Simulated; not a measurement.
Cost and difference from CCSD(T) for [PH3]+ (multiplicity 2, 55 basis functions): one start relaxed (with any descent from a saddle) and its vibrations computed at each level with the program in def2-TZVP; correlated levels with the program's default frozen cores. Costs are ratios of processor time on one shared machine, given to one figure, and levels within a factor of 2 count as equal; they include the program's searches for a lower electronic state, finite-difference vibrations and, for the cheapest levels, a share of start-up time. The cheapest run took about 4 core-seconds; the ratios of the correlated levels grow steeply with the size of the molecule.

End geometry at CCSD(T) (unrestricted):

```xyz
4

P      0.0000     0.0000     0.2780
H      1.3505     0.0000    -0.0927
H     -0.6752     1.1695    -0.0927
H     -0.6752    -1.1695    -0.0927
```
Charge +1, spin multiplicity 2.

```tsv
level	relative cost	geometry steps	largest bond-length difference (Å)	mean absolute wavenumber difference, modes matched by rank (cm⁻¹)
HF	1	6	0.013	112
MP2	3	5	0.005	40
r2SCAN	4	5	0.003	28
CCSD(T)	10	5	zero by definition	zero by definition
```

CCSD(T) costs about 10 times the cheapest level here. Below it, the mean wavenumber difference runs from 28 cm⁻¹ (r2SCAN) to 112 cm⁻¹ (HF).

CCSD(T) is a level with limits of its own, so these are differences from it and not errors.
